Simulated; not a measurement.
Species: Cf VIII. Configuration: [Rn] 5f5 (the NIST ground configuration). Calculated with a radial shooting solver on a logarithmic mesh with Libxc functionals: scalar-relativistic Kohn-Sham, PBE, spin-unpolarised, spherical densities, finite nucleus; Fermi nuclear charge, rms radius 5.84 fm (estimated from 0.836 A^(1/3) + 0.57 fm).

Radial electron density D(r) = 4 pi r^2 rho(r):

r (bohr),D(r) (e/bohr)
0.0005977,16.20
0.00081,23.90
0.001098,34.65
0.001488,49.13
0.002016,67.68
0.002711,89.11
0.003674,112.4
0.00498,132.6
0.006749,143.9
0.009146,142.0
0.0124,130.9
0.0168,126.7
0.02277,147.1
0.03086,183.8
0.04182,194.7
0.05668,166.0
0.0762,160.1
0.1033,190.2
0.14,161.8
0.1897,120.9
0.2571,141.6
0.3484,103.7
0.4722,53.62
0.6399,46.21
0.8673,29.20
1.175,16.37
1.58,7.968
2.142,1.677
2.903,0.1068
3.934,0.001351

D(r) has 4 maxima, at r = 0.00749, 0.0386, 0.108, 0.263 bohr, and minima at 0.0156, 0.0681, 0.190 bohr, inside which lie 1.83, 10.76, 30.18 electrons.

The run behind this took 0.14 s of wall time on one thread (processor not recorded).
